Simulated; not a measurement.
Reaction (substitution at a C–C bond): `CC(C)C(C)(C)S` + `[O]=[Ta]([OH])([F])[F]` → `C[O][Ta](=[O])([F])[F]` + `CCC(C)(C)S`

Calculated with an electronic-structure code (gas phase, PBE0-D4/def2-TZVP geometries, no zero-point term in ΔE). CCSD(T)/CBS is the MP2 limit (def2-TZVPP, def2-QZVPP) plus CCSD(T) − MP2 in def2-TZVPP, frozen cores. DFT in def2-TZVPP. B3LYP here is the variant with VWN-RPA as its local correlation; programs differ in this. def2 core potentials past Kr. For Ta outer-core shells are correlated without core-valence functions, which leaves a few kJ/mol of doubt a bond. One conformer a species, not always the lowest.

```tsv
level	ΔE (kJ/mol)
PBE0-D4	39.5
B3LYP-D4	31.6
B2PLYP	31.1
HF/def2-SVP	13.0
```

**Question.** What does CCSD(T)/CBS give? (Best estimate.)

**Answer.** The program gave: +43.2 kJ/mol. The listed levels differ from it by -3.7, -11.6, -12.1, -30.2 kJ/mol.

Largest T1 diagnostic among the species: 0.020.

The D4 term adds +8.4 kJ/mol with B3LYP and +4.8 kJ/mol with PBE0; it sums over pairs of atoms, weighted by their polarisabilities, and B3LYP, whose exchange is more repulsive, gets the larger term. From PBE to PBE0 (25 % exact exchange), in def2-TZVPP and without D4, ΔE moves by +3.4 kJ/mol. At CCSD(T), def2-SVP lies −10.6 kJ/mol from the extrapolated value and def2-TZVPP −2.5 kJ/mol.

CCSD(T)/CBS has its own doubt, a few kJ/mol and more with outer-core shells, so smaller differences from it don't rank the levels.

Wall times of runs on species here (6 to 21 atoms): CCSD(T)/def2-SVP single point (4 runs), 1.3 to 20 s each on 2 to 4 threads, plus one NVIDIA H100 GPU for 2 of the runs; PBE0-D4/def2-TZVP vibrational analysis (2 runs), 14 s to 2.6 min each on 4 threads. The processor was AMD EPYC 7R13 (where recorded). Some hosts and some GPUs were shared, so the times are rough. The program was a development build.
